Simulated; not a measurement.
A set of 12 reactions (ligand exchange), with CCSD(T)/CBS values in kJ/mol:

```csv
reaction,ΔE
`BC[O][Al]([F])[SH]` + `N=CF` → `BN=CF` + `C[O][Al]([F])[SH]`,-109.8
`[NH2][Zn][O][SiH3]` + `O[SiH2][SiH3]` → `[SiH3]O[SiH2][SiH3]` + `[NH2][Zn][OH]`,3.6
`O[SiH2]S` + `[SiH3]S` → `[SiH3]S[SiH2]S` + H₂O,28.2
`[SiH3][SiH2][BH][GeH3]` + NH₃ → `[NH2][GeH3]` + `B[SiH2][SiH3]`,10.9
`CB[SiH](N)N` + `O[SiH2]F` → `CBO[SiH2]F` + `N[SiH2]N`,-171.7
`CB(O)SCO` + CH₃OH → `COB(C)O` + `OCS`,-55.9
`C[SiH2][SbH][SH]` + `CN[SiH3]` → `C[SiH2]N(C)[SiH3]` + `[SH][SbH2]`,-21.5
`C[SiH2]C[SiH2]Cl` + `N[SiH3]` → `C[SiH2]N[SiH3]` + `C[SiH2]Cl`,-55.3
`B[C](=C)[AlH2]` + `O[SiH](O)F` → `BO[SiH](O)F` + `C=[CH][AlH2]`,-111.1
`CC([SiH3])(Cl)Cl` + `OBCl` → `[SiH3]OBCl` + `CC(Cl)Cl`,-95.9
`O[SiH]([SiH3])CCl` + `NC(O)(O)F` → `OC(O)(F)N[SiH3]` + `O[SiH2]CCl`,-46.4
`N#C[O][GaH2]` + NH₃ → `[NH2][GaH2]` + `N#CO`,48.3
```

Computed with an electronic-structure code on PBE0-D4/def2-TZVP structures; ΔE is electronic, products minus reactants. CCSD(T)/CBS is the MP2 limit (def2-TZVPP, def2-QZVPP) plus CCSD(T) − MP2 in def2-TZVPP, frozen cores. This one scheme is used for every species. DFT in def2-TZVPP. B3LYP here is the variant with VWN-RPA as its local correlation; programs differ in this. def2 core potentials past Kr. For Ga, Ge, Sb outer-core shells are correlated without core-valence functions, which leaves a few kJ/mol of doubt a bond. Scalar relativity is left out up to krypton. Each species was taken in one conformer, which may not be the lowest.

Give the mean, mean absolute and largest difference (level minus CCSD(T)/CBS, kJ/mol) for: PBE-D4, PBE0-D4, B3LYP-D4, ωB97X-V, ωB97M-V, B2PLYP, PBE, B3LYP, MP2/def2-TZVPP, CCSD/def2-TZVPP, CCSD(T)/def2-TZVPP, HF/def2-QZVPP, MP2/def2-QZVPP, SCS-MP2/def2-QZVPP. (Best estimate.)

Computed: 
```
             level  mean  mean absolute  largest
            PBE-D4   6.1            9.7     21.7
           PBE0-D4   4.0            6.0     15.5
          B3LYP-D4  -1.3            3.9    -11.9
           ωB97X-V  -0.1            2.6     -7.5
           ωB97M-V  -1.1            2.9      5.8
            B2PLYP  -2.4            6.1     14.4
               PBE   5.6            8.0     22.0
             B3LYP  -2.0            7.5     20.4
    MP2/def2-TZVPP  -1.7            3.5     -8.3
   CCSD/def2-TZVPP  -1.5            4.7     11.2
CCSD(T)/def2-TZVPP  -0.4            2.4     -6.5
     HF/def2-QZVPP  -8.6           18.1    -32.8
    MP2/def2-QZVPP  -1.7            3.1     -9.0
SCS-MP2/def2-QZVPP  -3.4            5.3    -12.2
```

The largest T1 diagnostic in the set is 0.017, for `[NH2][Zn][OH]` (customary mark 0.02).

CCSD(T)/CBS is a level of theory with its own doubt, and the functionals carry their triple-zeta basis error, so these figures describe this set and don't rank the functionals.

Wall-clock times of runs on species here (3 to 16 atoms): PBE-D4/def2-TZVPP single point (47 runs), 0.25 to 7.5 s each on 2 to 4 threads, plus one NVIDIA H100 GPU for 3 of the runs; B97M-V/def2-TZVPP single point (38 runs), 0.55 to 25 s each on 2 to 4 threads, plus one NVIDIA H100 GPU for one of the runs; MP2/def2-QZVPP single point (33 runs), 4 to 48 s each on 2 to 4 threads, plus one NVIDIA H100 GPU for 3 of the runs; PBE0-D4/def2-TZVP vibrational analysis (38 runs), 0.8 s to 9.6 min each on 2 to 4 threads, plus one NVIDIA H100 GPU for one of the runs. They ran on various AMD EPYC, Arm Neoverse and Intel Xeon processors (where recorded). Some hosts and some GPUs were shared, and the program was a development build.
